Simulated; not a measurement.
Results of a calculation; reference values are marked as such.
Problem. All-electron atom: Cm2+ in [Hg] 5f8 6p5.5 6d0.5 (fractional occupations, a model configuration). Code: a radial shooting solver on a logarithmic mesh with Libxc functionals. Model: Dirac Kohn-Sham, RPBE, spin-unpolarised, spherical densities, point nucleus; open shells fill j = l - 1/2 first. Some entries of the table are withheld. Estimate them.

orbital,occ.,eigenvalue (hartree),<r^2> (bohr^2)
1s1/2,2,(1),0.0002309
2s1/2,2,-897.8764,0.003379
2p1/2,2,-866.5332,0.002308
2p3/2,4,-692.1785,0.003469
3s1/2,2,-230.0606,0.02190
3p1/2,2,-215.8971,0.01961
3p3/2,4,-175.2666,0.02568
3d3/2,4,-153.3960,0.01916
3d5/2,6,-145.3681,0.02076
4s1/2,2,-60.41800,0.1007
4p1/2,2,-53.97191,0.09996
4p3/2,4,-43.15266,0.1265
4d3/2,4,-33.06349,0.1245
4d5/2,6,-31.10578,0.1327
4f5/2,6,-17.82173,0.1232
4f7/2,8,-17.29324,0.1271
5s1/2,2,(2),0.4215
5p1/2,2,-11.44714,0.4540
5p3/2,4,-8.76174,0.5752
5d3/2,4,-5.02056,0.7124
5d5/2,6,-4.62162,0.7638
6s1/2,2,-2.46338,2.061
6p1/2,2,-1.71444,2.585
6p3/2,3.5,-1.29218,3.515
5f5/2,6,-0.66806,(3)
5f7/2,2,-0.61962,(4)
7s1/2,0,-0.56469,13.03
6d3/2,0.5,-0.51654,8.132
6d5/2,0,-0.48975,8.945
7p1/2,0,-0.41990,(5)
7p3/2,0,-0.36775,(6)

Solution. 
(1) 1s1/2 eigenvalue (hartree): -4728.040
(2) 5s1/2 eigenvalue (hartree): -14.02328
(3) 5f5/2 <r^2> (bohr^2): 1.926
(4) 5f7/2 <r^2> (bohr^2): 2.075
(5) 7p1/2 <r^2> (bohr^2): 18.16
(6) 7p3/2 <r^2> (bohr^2): 22.59

The run behind this needed 0.2 s on one thread (processor not recorded).
